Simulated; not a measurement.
Consider the formal hydrolysis of the Si–N bond: `N[SiH2]C(O)O` + H₂O → `O[SiH2]C(O)O` + NH₃.

Computed with an electronic-structure code on PBE0-D4/def2-TZVP structures; ΔE is electronic, products minus reactants. CCSD(T)/CBS is the MP2 limit (def2-TZVPP, def2-QZVPP) plus CCSD(T) − MP2 in def2-TZVPP, frozen cores. This one scheme is used for every species. Functionals use def2-TZVPP. B3LYP here is the variant with VWN-RPA as its local correlation; programs differ in this. One conformer a species, not always the lowest.

```
             level  ΔE (kJ/mol)  difference from CCSD(T)/CBS
            PBE-D4        -34.0                          2.8
         r2SCAN-D4        -40.0                         -3.2
           PBE0-D4        -34.5                          2.3
          B3LYP-D4        -39.3                         -2.5
           ωB97X-V        -39.2                         -2.4
           ωB97M-V        -38.4                         -1.6
            B2PLYP        -41.7                         -4.9
               PBE        -36.2                          0.6
            r2SCAN        -40.6                         -3.8
              PBE0        -36.4                          0.4
             B3LYP        -42.7                         -5.9
     HF/def2-TZVPP        -49.4                        -12.6
    MP2/def2-TZVPP        -37.9                         -1.1
SCS-MP2/def2-TZVPP        -41.1                         -4.3
   CCSD/def2-TZVPP        -40.2                         -3.4
CCSD(T)/def2-TZVPP        -38.9                         -2.1
     HF/def2-QZVPP        -49.6                        -12.8
    MP2/def2-QZVPP        -36.8                          0.0
SCS-MP2/def2-QZVPP        -40.0                         -3.2
      HF/CBS(def2)        -49.6                        -12.8
     MP2/CBS(def2)        -35.8                          1.0
    CCSD/CBS(def2)        -38.1                         -1.3
       CCSD(T)/CBS        -36.8                            0
```

Largest T1 diagnostic among the species: 0.012.

The D4 term adds +3.4 kJ/mol with B3LYP and +1.8 kJ/mol with PBE0; it sums over pairs of atoms, weighted by their polarisabilities, and B3LYP, whose exchange is more repulsive, gets the larger term. In def2-TZVPP, CCSD(T) changes the Hartree–Fock value by +10.5 kJ/mol (the triples alone add +1.3 kJ/mol) and MP2 changes it by +11.5 kJ/mol.

CCSD(T)/CBS has its own doubt, a few kJ/mol and more with outer-core shells, so smaller differences from it don't rank the levels.

Wall times of runs on species here (3 to 12 atoms): B97M-V/def2-TZVPP single point (3 runs), 0.55 to 8.5 s each on 2 to 4 threads; PBE-D4/def2-TZVPP single point (4 runs), 0.25 to 2.5 s each on 2 to 4 threads; r2SCAN-D4/def2-TZVPP single point (4 runs), 0.45 to 4.6 s each on 2 to 4 threads; CCSD(T)/def2-QZVPP single point (2 runs), 1.4 to 10 s each on 2 threads; PBE0-D4/def2-TZVP relaxation (4 runs), 0.8 to 31 s each on 2 to 4 threads; CCSD(T)/def2-TZVPP single point (4 runs), 0.3 s to 3.2 min each on 2 to 4 threads. They ran on AMD EPYC 7R13 or Arm Neoverse V2 (where recorded). Some hosts were shared with other jobs. The program was a development build.
